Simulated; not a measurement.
A set of 12 reactions (hydrolysis), with CCSD(T)/CBS values in kJ/mol:

| reaction | ΔE |
| --- | --- |
| `F[CH2][Zn][F]` + H₂O → `O[CH2][Zn][F]` + H–F | 3.9 |
| `ClC(Cl)I` + H₂O → `OC(Cl)Cl` + HI | -0.8 |
| `CCCCCCCC#N` + H₂O → `N#CO` + `CCCCCCC` | 91.7 |
| `O[Si]Br` + H₂O → `O[Si]O` + HBr | -3.6 |
| `FC[SiH](S)Cl` + H₂O → `O[SiH](S)Cl` + `CF` | -122.6 |
| `[CH3][SnH2]/[CH]=C\F` + H₂O → `O/C=C\F` + `[CH3][SnH3]` | 74.8 |
| `C#C[O][GeH2][SiH3]` + H₂O → `[OH][GeH2][SiH3]` + `C#CO` | 28.1 |
| `BB1BO1` + H₂O → `BO` + `B1BO1` | -138.6 |
| `[AlH2][SiH2][SiH2][GaH2]` + H₂O → `O[SiH2][AlH2]` + `[SiH3][GaH2]` | -43.2 |
| `O[SiH]([SiH3])N[SiH3]` + H₂O → `O[SiH](O)[SiH3]` + `N[SiH3]` | -28.7 |
| `C=C(F)[SiH](O)F` + H₂O → `O[SiH](O)F` + `C=CF` | -121.5 |
| `CC[SiH2]C` + H₂O → `CC[SiH2]O` + CH₄ | -94.7 |

Calculated with an electronic-structure code (gas phase, PBE0-D4/def2-TZVP geometries, no zero-point term in ΔE). CBS: MP2 limit from def2 TZ/QZ plus the TZ coupled-cluster correction, frozen cores. This one scheme is used for every species. Double bonds are as drawn, so ΔE can hold a change between cis and trans. Functionals use def2-TZVPP. B3LYP here is the variant with VWN-RPA as its local correlation; programs differ in this. Elements past krypton have def2 core potentials. For Br, Ga, Ge, I, Sn outer-core shells are correlated without core-valence functions, which leaves a few kJ/mol of doubt a bond. Scalar relativity is left out up to krypton. One conformer a species, not always the lowest.

(1) Give the mean, mean absolute and largest difference (level minus CCSD(T)/CBS, kJ/mol) for: PBE-D4, PBE0-D4, B3LYP-D4, B2PLYP, r2SCAN, HF/def2-TZVPP, MP2/def2-TZVPP, SCS-MP2/def2-TZVPP, CCSD/def2-TZVPP, CCSD(T)/def2-TZVPP, HF/def2-QZVPP, MP2/def2-QZVPP, SCS-MP2/def2-QZVPP, MP2/CBS(def2). (An estimate is asked.)

The largest T1 diagnostic in the set is 0.017, for `BB1BO1` (customary mark 0.02).

CCSD(T)/CBS is a level of theory with its own doubt, and the functionals carry their triple-zeta basis error, so these figures describe this set and don't rank the functionals.

Results:

(1) The calculation gave: 
| level | mean | mean absolute | largest |
| --- | --- | --- | --- |
| PBE-D4 | 0.0 | 10.9 | -22.8 |
| PBE0-D4 | -1.5 | 8.2 | -19.5 |
| B3LYP-D4 | -5.6 | 6.2 | -19.0 |
| B2PLYP | -9.1 | 9.5 | -16.0 |
| r2SCAN | -7.0 | 8.8 | -23.7 |
| HF/def2-TZVPP | -18.8 | 20.8 | -40.2 |
| MP2/def2-TZVPP | -2.4 | 3.7 | -10.1 |
| SCS-MP2/def2-TZVPP | -6.2 | 6.2 | -14.6 |
| CCSD/def2-TZVPP | -6.3 | 6.5 | -16.8 |
| CCSD(T)/def2-TZVPP | -4.2 | 4.2 | -13.5 |
| HF/def2-QZVPP | -18.8 | 20.9 | -41.7 |
| MP2/def2-QZVPP | 0.0 | 4.0 | 8.8 |
| SCS-MP2/def2-QZVPP | -3.9 | 4.5 | -13.7 |
| MP2/CBS(def2) | 1.8 | 4.7 | 13.8 |

Wall times of runs on species here (2 to 24 atoms): PBE-D4/def2-TZVPP single point (37 runs), 0.2 to 23 s each on 2 to 5 threads, plus one NVIDIA H100 GPU for 3 of the runs; B3LYP-D4/def2-TZVPP single point (37 runs), 0.25 to 23 s each on 2 to 5 threads, plus one NVIDIA H100 GPU for 3 of the runs; CCSD(T)/def2-QZVPP single point (14 runs), 0.75 s to 2.1 min each on 2 to 4 threads, plus one NVIDIA H100 GPU for 3 of the runs; PBE0-D4/def2-TZVP vibrational analysis (32 runs), 0.8 s to 4 min each on 2 to 4 threads, plus one NVIDIA H100 GPU for one of the runs. They ran on various AMD EPYC, Arm Neoverse and Intel Xeon processors (where recorded). Some hosts and some GPUs were shared with other jobs. The program was a development build.
